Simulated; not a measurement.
All-electron atom: K+ in [Ar]. Calculated with a radial shooting solver on a logarithmic mesh with Libxc functionals: Dirac Kohn-Sham, PBEsol, spin-unpolarised, spherical densities, point nucleus.

Spin-orbit splittings of the eigenvalues, e(l+1/2) - e(l-1/2), with zeta = 2 splitting/(2l+1) and mean radii in bohr:

2p: occ. 6; splitting (eV) 2.887; zeta (eV) 1.924; <r> j=l-1/2 0.3492; <r> j=l+1/2 0.3516
3p: occ. 6; splitting (eV) 0.2696; zeta (eV) 0.1797; <r> j=l-1/2 1.421; <r> j=l+1/2 1.429

Time and hardware: the run behind this took 0.11 s of wall time on one thread of Arm Neoverse N1. The host was shared, so the time is rough.
